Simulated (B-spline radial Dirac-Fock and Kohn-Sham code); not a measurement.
Core-level shifts of americium with charge state

Level of theory: Dirac-Fock ΔSCF + Breit + QED; an atomic code on a B-spline grid. Each ion is free and in its tabulated ground configuration. No correlation.

Reference: Am⁷³⁺, [Ar] 3d4, with K (1s) 130925.3 eV, L1 (2s) 29586.2 eV, L2 (2p1/2) 28772.7 eV, M2 (3p1/2) 10962.7 eV, M3 (3p3/2) 9801.1 eV. Shifts from it, in eV (a dash: the subshell is empty, belongs to an open shell averaged over j, or its hole state is left out as unreliable):

```csv
ion,configuration,K (1s),L1 (2s),L2 (2p1/2),M2 (3p1/2),M3 (3p3/2)
Am⁷⁴⁺,[Ar] 3d3,+245.3,+235.4,+239.3,+180.4,+170.1
Am⁷⁵⁺,[Ar] 3d2,+493.1,+473.0,+481.0,+362.2,+341.4
Am⁷⁶⁺,[Ar] 3d1,+743.4,+712.7,+724.9,+545.3,+514.0
Am⁷⁷⁺,[Ne] 3s2 3p6,+996.2,+954.5,+971.0,+729.9,+688.0
Am⁷⁸⁺,[Ne] 3s2 3p5,+1275.5,+1186.6,+1209.7,–,–
```

Values without a named source are computed, but for edge energies of neutral atoms, which are taken from tables.
